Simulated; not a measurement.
The iron ion Fe2+, configuration [Ne] 3s2 3p5 3d6 4p1 (not the ground configuration).

All-electron calculation, scalar-relativistic Kohn-Sham, r2SCAN, spin-polarised, spherical densities, finite nucleus; open shells are filled with parallel spins first; meta-GGA in the generalised Kohn-Sham scheme; Fermi nuclear charge, rms radius 3.7377 fm. Program: a radial shooting solver on a logarithmic mesh with Libxc functionals.

Energy parts (eV):
| part | energy |
|---|---|
| total | -34545.730 |
| kinetic | 34961.840 |
| electron-nucleus | -81966.309 |
| Hartree | 13958.475 |
| exchange-correlation | -1499.736 |

Orbitals (lengths in bohr, moments of r in powers of bohr; r(90%) holds 90 % of the orbital's charge):
orbital  occ.  eigenvalue (eV)  r(90%)
1s up       1        -7055.321   0.104
1s down     1        -7054.558   0.104
2s up       1        -859.3221   0.413
2s down     1        -856.2939   0.412
2p up       3        -735.2935   0.386
2p down     3        -732.4761   0.384
3s up       1        -128.3515    1.19
3s down     1        -119.8177    1.21
3p up       3         -92.7180    1.29
3p down     2         -84.3431    1.31
3d up       5         -36.7501    1.63
3d down     1         -29.0448    1.76
4p up       1         -17.3496    4.08
4p down     0         -14.2799    4.36

The highest occupied level is 4p up at -17.350 eV. Spin moment in Bohr magnetons: 6. The spin density at the nucleus is -0.309 e/bohr^3 (1s -0.958, 2s -2.250, 3s 2.899). The density falls to 0.001 e/bohr^3 at r = 3.84 bohr. Summed over all electrons, <r^2> = 22.32 bohr^2, which gives a Langevin (diamagnetic) susceptibility term of -17.7 x 10^-6 cm^3/mol.

The calculation behind this took 0.09 s (wall time) on one thread (processor not recorded).
